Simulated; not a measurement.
Consider the formal exchange of groups at a Ge–C bond: `C#[C][GeH2][F]` + `BC` → `C[BH][GeH2][F]` + acetylene.

Calculated with an electronic-structure code (gas phase, PBE0-D4/def2-TZVP geometries, no zero-point term in ΔE). CCSD(T)/CBS adds triple-zeta CCSD(T) − MP2 to the extrapolated MP2 energy (def2 sets, frozen cores). This one scheme is used for every species. Functionals use def2-TZVPP. B3LYP here is the variant with VWN-RPA as its local correlation; programs differ in this. For Ge outer-core shells are correlated without core-valence functions, which leaves a few kJ/mol of doubt a bond. Scalar relativity is left out up to krypton. One conformer a species, not always the lowest.

`C#[C][GeH2][F]`:

Cartesian coordinates in Å:
```
C -1.466 -1.356 0.294
C -0.583 -0.558 0.110
Ge 0.828 0.661 -0.205
F 0.392 2.147 0.581
H -2.253 -2.056 0.461
H 2.123 0.183 0.455
H 0.958 0.978 -1.696
```

`BC`:

```xyz
7

B    -0.318    0.786   -0.233
C     0.300   -0.588    0.124
H    -0.001    1.777    0.363
H    -1.175    0.879   -1.065
H     1.294   -0.549    0.572
H    -0.371   -0.972    0.914
H     0.271   -1.332   -0.675
```

`C[BH][GeH2][F]`:

Z-matrix (Å, degrees):
```
C
B 1 1.548
H 1 1.091 2 117.0
H 1 1.104 2 103.7 3 117.2
H 1 1.093 2 113.4 3 -129.6
Ge 2 2.063 1 121.8 3 -17.0
H 2 1.197 1 119.9 3 165.8
F 6 1.753 2 110.1 1 -173.2
H 6 1.543 2 114.5 1 -55.6
H 6 1.544 2 113.5 1 69.6
```

`C#C`:

Cartesian coordinates in Å:
```
C 0.166 -0.558 0.139
C -0.166 0.558 -0.139
H 0.461 -1.551 0.386
H -0.461 1.551 -0.386
```

| level | ΔE (kJ/mol) | difference from CCSD(T)/CBS |
| --- | --- | --- |
| PBE-D4 | 13.6 | -9.4 |
| r2SCAN-D4 | 21.0 | -2.0 |
| PBE0-D4 | 18.1 | -4.9 |
| B3LYP-D4 | 21.3 | -1.7 |
| ωB97X-V | 23.9 | 0.9 |
| ωB97M-V | 24.0 | 1.0 |
| B2PLYP | 28.2 | 5.2 |
| HF/def2-TZVPP | 38.7 | 15.7 |
| MP2/def2-TZVPP | 35.6 | 12.6 |
| SCS-MP2/def2-TZVPP | 37.2 | 14.2 |
| CCSD/def2-TZVPP | 29.0 | 6.0 |
| CCSD(T)/def2-TZVPP | 29.1 | 6.1 |
| HF/def2-QZVPP | 39.0 | 16.0 |
| MP2/def2-QZVPP | 32.2 | 9.2 |
| MP2/CBS(def2) | 29.5 | 6.5 |
| CCSD/CBS(def2) | 22.9 | -0.1 |
| CCSD(T)/CBS | 23.0 | 0 |

Largest T1 diagnostic among the species: 0.013.

From PBE to PBE0 (25 % exact exchange), in def2-TZVPP and without D4, ΔE moves by +4.4 kJ/mol. In def2-TZVPP, CCSD(T) changes the Hartree–Fock value by −9.6 kJ/mol (the triples alone add +0.1 kJ/mol) and MP2 changes it by −3.1 kJ/mol.

CCSD(T)/CBS has its own doubt, a few kJ/mol and more with outer-core shells, so smaller differences from it don't rank the levels.

Wall-clock times of runs on species here (4 to 10 atoms): PBE-D4/def2-TZVPP single point (4 runs), 0.4 to 2.1 s each on 2 to 4 threads; r2SCAN-D4/def2-TZVPP single point (4 runs), 0.65 to 4 s each on 2 to 4 threads; B97M-V/def2-TZVPP single point (3 runs), 0.85 to 6 s each on 2 threads; CCSD(T)/def2-QZVPP single point (2 runs), 6.5 to 10 s each on 2 threads, plus one NVIDIA H100 GPU for one of the runs; MP2/def2-QZVPP single point (2 runs), 15 to 19 s each on 2 to 4 threads; PBE0-D4/def2-TZVP vibrational analysis (3 runs), 6 to 82 s each on 2 threads. The processor was Arm Neoverse V1 (where recorded). Some hosts and some GPUs were shared, so the times are rough. The program was a development build.
